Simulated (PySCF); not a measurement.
All values below come from B3LYP-D3(BJ)/def2-TZVP // B3LYP-D3(BJ)/def2-SVP (PySCF). Isolated molecules, 0 K electronic values unless said otherwise. B3LYP has the VWN-RPA correlation part, as in Gaussian. Excitations are Tamm–Dancoff values on a coarser integration grid. The basis has no diffuse functions, so Rydberg states are missing or too high.

Reference species (SMILES): `C1(C#N)[SiH2]C=CC=1` (neutral, multiplicity 1).

```yaml
HOMO: -7.14 eV
T1 excitation (TDA): 2.34 eV
S1 oscillator strength: 0.218
```

Changed species: `C1C=C[SiH](C=1)C#N`.

Question: Give the shifts of the HOMO, T1 excitation (TDA) and S1 oscillator strength.

Answer: the HOMO is nearly the same; the T1 excitation (TDA) goes up by 0.25 eV, to 2.59 eV; the S1 oscillator strength drops by 0.150, to 0.068.
